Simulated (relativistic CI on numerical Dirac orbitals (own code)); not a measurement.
## Energy levels of Mc58+

Method of calculation: Dirac-Coulomb-Breit CI, orbitals from a KLI potential per configuration, model QED (radiative potential, 1s self-energy scaled to tabulated hydrogen-like ionisation energies up to Z = 110 and extrapolated), unscaled Slater integrals (own radial code, finite nucleus).

Configurations in the expansion (outside the closed core [Ar] 3d10): 4s2.4p6.4d10.4f11, 4s2.4p6.4d9.4f12, 4s2.4p6.4d8.4f13, 4s2.4p6.4d10.4f10.5s, 4s2.4p6.4d10.4f9.5s2, 4s2.4p5.4d10.4f12, 4s2.4p6.4d10.4f10.5p, 4s2.4p6.4d9.4f10.5s2, 4s2.4p4.4d10.4f13, 4s.4p6.4d10.4f12, 4s2.4p5.4d9.4f13, 4p6.4d10.4f13, 4s.4p6.4d9.4f13, 4s.4p5.4d10.4f13, 4s.4p6.4d10.4f11.5s, 4p6.4d10.4f12.5s. Levels of other configurations are missing.

The lowest level is 4s2.4p6.4d10.4f11 4I°_15/2, with 73 % of that term; Hund's rules for 4s2.4p6.4d10.4f11 give 4I° with J = 15/2, in agreement.

```csv
No.,Configuration,Term,J,E (cm⁻¹),%,Lifetime (s),jj configuration (%)
1,4s2.4p6.4d10.4f11,4I°,15/2,0,73,,4f7/2^5 (98)
2,4s2.4p6.4d10.4f11,2G°,9/2,49764,47,,4f7/2^5 (100)
3,4s2.4p6.4d10.4f11,2H°,11/2,72674,50,7.61e-01,4f7/2^5 (99)
4,4s2.4p6.4d10.4f11,2P°,3/2,83261,39,,4f7/2^5 (100)
5,4s2.4p6.4d10.4f11,2D°,5/2,150230,59,1.99e-02,4f7/2^5 (98)
6,4s2.4p6.4d10.4f11,2F°,7/2,187776,51,6.22e-02,4f7/2^5 (97)
7,4s2.4p6.4d10.4f11,4I°,13/2,348662,91,7.58e-07,4f5/2^5 4f7/2^6 (99)
8,4s2.4p6.4d10.4f11,2H°,9/2,397105,40,1.13e-06,4f5/2^5 4f7/2^6 (99)
9,4s2.4p6.4d10.4f11,2H°,11/2,409699,40,2.44e-06,4f5/2^5 4f7/2^6 (98)
10,4s2.4p6.4d10.4f11,4F°,7/2,414845,62,1.02e-06,4f5/2^5 4f7/2^6 (100)
11,4s2.4p6.4d10.4f11,2K°,15/2,419877,50,1.83e-06,4f5/2^5 4f7/2^6 (97)
12,4s2.4p6.4d10.4f11,4S°,3/2,423948,48,1.19e-06,4f5/2^5 4f7/2^6 (100)
13,4s2.4p6.4d10.4f11,4G°,9/2,447729,69,1.02e-06,4f5/2^5 4f7/2^6 (99)
14,4s2.4p6.4d10.4f11,2D°,5/2,453909,55,2.42e-06,4f5/2^5 4f7/2^6 (99)
15,4s2.4p6.4d10.4f11,2P°,1/2,470403,76,1.92e-06,4f5/2^5 4f7/2^6 (100)
16,4s2.4p6.4d10.4f11,2I°,13/2,476407,71,1.10e-05,4f5/2^5 4f7/2^6 (99)
17,4s2.4p6.4d10.4f11,2I°,11/2,484146,46,2.82e-06,4f5/2^5 4f7/2^6 (99)
18,4s2.4p6.4d10.4f11,2L°,17/2,492389,100,3.07e-05,4f5/2^5 4f7/2^6 (100)
19,4s2.4p6.4d10.4f11,4D°,3/2,498187,43,1.09e-06,4f5/2^5 4f7/2^6 (99)
20,4s2.4p6.4d10.4f11,2F°,5/2,505759,37,1.12e-06,4f5/2^5 4f7/2^6 (99)
21,4s2.4p6.4d10.4f11,4D°,7/2,506080,65,1.72e-06,4f5/2^5 4f7/2^6 (97)
22,4s2.4p6.4d10.4f11,2H°,9/2,553437,56,7.04e-06,4f5/2^5 4f7/2^6 (98)
23,4s2.4p6.4d10.4f11,2G°,7/2,605998,76,4.37e-06,4f5/2^5 4f7/2^6 (96)
24,4s2.4p6.4d10.4f11,2F°,5/2,711173,91,2.80e-06,4f5/2^5 4f7/2^6 (97)
25,4s2.4p6.4d10.4f11,4I°,11/2,723626,72,4.59e-07,4f5/2^4 4f7/2^7 (99)
26,4s2.4p6.4d10.4f11,4I°,9/2,757396,41,6.49e-07,4f5/2^4 4f7/2^7 (99)
27,4s2.4p6.4d10.4f11,4F°,5/2,797199,51,5.96e-07,4f5/2^4 4f7/2^7 (99)
28,4s2.4p6.4d10.4f11,4F°,3/2,800287,33,6.07e-07,4f5/2^4 4f7/2^7 (99)
29,4s2.4p6.4d10.4f11,2G°,7/2,801503,51,8.65e-07,4f5/2^4 4f7/2^7 (99)
30,4s2.4p6.4d10.4f11,2K°,13/2,803818,64,1.02e-06,4f5/2^4 4f7/2^7 (99)
```

Energies count from the lowest computed level; ° marks odd parity; lifetimes are radiative, by E1, M1, E2, M2 decay to levels of this space only; some are left blank where a channel outside the calculation adds to the decay or the decay crosses a small, uncertain gap. Filled j subshells are mostly left out of the jj labels.

The mean weight of the leading LS term, summed over parents, in these 30 levels is 58 %, and that of the leading jj configuration (from the same eigenvectors) 99 %, so jj coupling describes them better and the LS labels are nominal.

At this charge energies of transitions that change n are usually good to better than 1 %, and those within a shell (Δn = 0) to a few per cent.

LS names give the leading component of a level, which can be under half, so a name can repeat, a term be missing and a line seem to break the LS rules.

Cost: the calculation behind this took 2.9 s of wall time on one thread (processor not recorded).
